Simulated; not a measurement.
Values are calculated unless marked as measured or tabulated.
Problem. Ionisation of neutral actinium, [Rn] 6d1 7s2, to Ac+, [Rn] 7s2, under several functionals. Dirac Kohn-Sham, spin-unpolarised, spherical densities, point nucleus; open shells fill j = l - 1/2 first; a radial shooting solver on a logarithmic mesh with Libxc functionals. The NIST Atomic Spectra Database gives 5.380 eV (measured). Rank these functionals by the error of their Delta-SCF ionisation energy: BLYP; OLYP; RPBE; PBEsol; BP86; XLYP.

Solution. From best to worst: PBEsol 5.365 eV (-0.016); BP86 5.468 eV (+0.087); RPBE 5.281 eV (-0.099); XLYP 5.172 eV (-0.209); BLYP 5.156 eV (-0.224); OLYP 5.095 eV (-0.285). Spin polarisation and multiplet splitting are left out, so open shells lie too high by an amount that depends on their filling.

Beside tabulated values, note that spin-unpolarised runs miss the spin-polarisation part of the exchange energy of open shells.

Time and hardware: 12 timed runs behind this took 0.19 to 0.21 s of wall time each (median 0.2 s), on one thread (processor not recorded).
